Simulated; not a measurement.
The numbers below are computed, except where a source is named.
Species: Ac75+. Configuration: [Ne] 3s2 3p2.

Level of theory: scalar-relativistic Kohn-Sham, PBE, spin-polarised, spherical densities, finite nucleus; open shells are filled with parallel spins first (spin-orbit coupling, left out, can overturn this in heavy ions); Fermi nuclear charge, rms radius 5.6697 fm (a radial shooting solver on a logarithmic mesh with Libxc functionals).

Energy parts (eV):
total: -498172.98
kinetic: 603923.95
electron-nucleus: -1134752.70
Hartree: 38048.14
exchange-correlation: -5392.37

Orbitals (lengths in bohr, moments of r in powers of bohr):
orbital	occ.	eigenvalue (eV)	<r^4>
1s up	1	-113982.0	2.327e-07
1s down	1	-113972.0	2.327e-07
2s up	1	-26443.97	0.00003077
2s down	1	-26436.59	0.00003072
2p up	3	-23324.18	0.00002657
2p down	3	-23313.90	0.00002653
3s up	1	-10697.86	0.0008380
3s down	1	-10663.18	0.0008406
3p up	2	-9794.628	0.0008953
3p down	0	-9760.409	0.0008988

The highest occupied level is 3p up at -9794.6 eV. The density falls to 0.001 e/bohr^3 at r = 0.45 bohr.

Run time: the run behind this took 0.1 s of wall time on one thread (processor not recorded).
